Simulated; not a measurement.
Consider the redistribution: `[SiH3][S][GeH3]` + `BC(C)C=N` → `B[CH]([GeH3])C=N` + `CS[SiH3]`.

Calculated with an electronic-structure code (gas phase, PBE0-D4/def2-TZVP geometries, no zero-point term in ΔE). CBS: MP2 limit from def2 TZ/QZ plus the TZ coupled-cluster correction, frozen cores. DFT in def2-TZVPP. B3LYP here is the variant with VWN-RPA as its local correlation; programs differ in this. For Ge outer-core shells are correlated without core-valence functions, which leaves a few kJ/mol of doubt a bond. Scalar relativity is left out up to krypton. Each species was taken in one conformer, which may not be the lowest.

`[SiH3][S][GeH3]`:

```xyz
9

Si    0.094   -1.140   -1.176
S     1.437   -0.249    0.218
Ge   -0.002    1.137    1.203
H    -1.029   -1.819   -0.477
H     0.883   -2.132   -1.946
H    -0.476   -0.122   -2.097
H     0.806    1.877    2.274
H    -1.145    0.329    1.836
H    -0.568    2.118    0.165
```

`BC(C)C=N`:

Cartesian coordinates in Å:
```
B -0.065 0.666 1.534
C 0.087 0.294 0.031
C 1.468 -0.173 -0.424
C -1.019 -0.535 -0.526
N -2.033 -0.028 -1.084
H -1.124 0.605 2.084
H 0.882 1.110 2.118
H -0.094 1.327 -0.345
H 2.250 0.465 -0.009
H 1.559 -0.164 -1.513
H 1.664 -1.194 -0.086
H -0.886 -1.622 -0.407
H -2.690 -0.750 -1.375
```

`B[CH]([GeH3])C=N`:

Z-matrix (Å, degrees):
```
Ge
C 1 2.033
B 1 2.552 2 36.8
H 1 1.531 2 107.7 3 -113.9
H 1 1.540 2 110.6 3 5.8
H 1 1.531 2 106.9 3 125.0
C 2 1.484 1 108.1 3 121.3
H 2 1.092 1 104.5 3 -118.2
H 3 1.198 1 105.5 2 -115.8
H 3 1.196 1 106.9 2 115.8
N 7 1.265 2 127.7 1 116.6
H 7 1.095 2 115.1 1 -65.1
H 11 1.022 7 110.9 2 -1.5
```

`CS[SiH3]`:

Cartesian coordinates in Å:
```
C -0.568 -1.235 0.688
S 0.051 -0.880 -0.983
Si 0.560 1.166 -0.726
H 0.212 -1.089 1.435
H -0.870 -2.282 0.695
H -1.433 -0.617 0.926
H 1.098 1.630 -2.028
H 1.583 1.334 0.341
H -0.633 1.972 -0.348
```

| level | ΔE (kJ/mol) | difference from CCSD(T)/CBS |
| --- | --- | --- |
| PBE-D4 | 37.0 | -6.7 |
| r2SCAN-D4 | 41.9 | -1.8 |
| PBE0-D4 | 44.1 | 0.4 |
| B3LYP-D4 | 46.3 | 2.6 |
| ωB97X-V | 50.4 | 6.7 |
| ωB97M-V | 47.2 | 3.5 |
| B2PLYP | 46.9 | 3.2 |
| PBE | 37.9 | -5.8 |
| r2SCAN | 42.1 | -1.6 |
| PBE0 | 44.9 | 1.2 |
| B3LYP | 47.9 | 4.2 |
| HF/def2-TZVPP | 70.3 | 26.6 |
| MP2/def2-TZVPP | 43.2 | -0.5 |
| SCS-MP2/def2-TZVPP | 47.3 | 3.6 |
| CCSD/def2-TZVPP | 48.8 | 5.1 |
| CCSD(T)/def2-TZVPP | 44.4 | 0.7 |
| HF/def2-QZVPP | 70.6 | 26.9 |
| MP2/def2-QZVPP | 42.9 | -0.8 |
| SCS-MP2/def2-QZVPP | 47.4 | 3.7 |
| HF/CBS(def2) | 70.6 | 26.9 |
| MP2/CBS(def2) | 42.5 | -1.2 |
| CCSD/CBS(def2) | 48.1 | 4.4 |
| CCSD(T)/CBS | 43.7 | 0 |

Largest T1 diagnostic among the species: 0.013.

In def2-TZVPP, CCSD(T) changes the Hartree–Fock value by −25.8 kJ/mol (the triples alone add −4.4 kJ/mol) and MP2 changes it by −27.1 kJ/mol. From PBE to PBE0 (25 % exact exchange), in def2-TZVPP and without D4, ΔE moves by +6.9 kJ/mol.

CCSD(T)/CBS has its own doubt, a few kJ/mol and more with outer-core shells, so smaller differences from it don't rank the levels.

Wall times of runs on species here (9 to 13 atoms): PBE-D4/def2-TZVPP single point (4 runs), 1.1 to 5.5 s each on 2 to 4 threads, plus one NVIDIA H100 GPU for one of the runs; B3LYP-D4/def2-TZVPP single point (4 runs), 1.9 to 9 s each on 2 to 4 threads, plus one NVIDIA H100 GPU for one of the runs; B97M-V/def2-TZVPP single point (2 runs), 4.4 to 11 s each on 2 to 4 threads; wB97M-V/def2-TZVPP single point (4 runs), 4.9 to 15 s each on 2 to 4 threads, plus one NVIDIA H100 GPU for one of the runs; PBE0-D4/def2-TZVP relaxation (4 runs), 6.5 to 43 s each on 2 to 4 threads, plus one NVIDIA H100 GPU for one of the runs; PBE0-D4/def2-TZVP vibrational analysis (2 runs), 39 s to 2.2 min each on 2 to 4 threads. They ran on various AMD EPYC and Arm Neoverse processors (where recorded). Some hosts and some GPUs were shared, so the times are rough. The program was a development build.
